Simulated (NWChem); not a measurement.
System: BH2OF3; SMILES of its parts FB(F)F.O

Input file for NWChem:

```
start job
memory heap 200 mb stack 900 mb global 1100 mb
geometry units angstroms noautosym nocenter noautoz
  B     -0.001054     0.261151     0.028487
  F      1.095023     0.301950     0.821903
  F     -1.193948     0.315686     0.665376
  F      0.084524     0.898181    -1.144309
  O      0.017155    -1.431283    -0.422418
  H     -0.769117    -1.823765    -0.015853
  H      0.784606    -1.820930     0.021098
end
basis spherical
  * library sto-3g
end
dft
  xc hfexch
  iterations 150
end
property
  shielding
end
task dft property
```

STO-3G and 3-21G are far too small for this property and stand as cheap habits. Coordinates come from a PBE0/def2-SVP optimisation.

GIAO values for the isolated, static molecule; σ is the absolute isotropic shielding, δ = σ(reference) − σ with the isolated reference molecule computed at the same levels (11B: boron trifluoride, 19F: trichlorofluoromethane, 1H: tetramethylsilane, 17O: water).

Atoms are numbered as in the input.

**Question.** Predict the main results of this run. (Hartree-Fock/STO-3G, GIAO.) Quantities: δ B1 (ppm); δ F2 (rotor mean) (ppm); δ O5 (ppm); δ H6 (ppm); δ H7 (ppm).

**Answer.** 
```json
{
  "δ B1 (ppm)": "-6.6",
  "δ F2 (rotor mean) (ppm)": "-87.4",
  "δ O5 (ppm)": "-0.7",
  "δ H6 (ppm)": "2.17",
  "δ H7 (ppm)": "2.16"
}
```
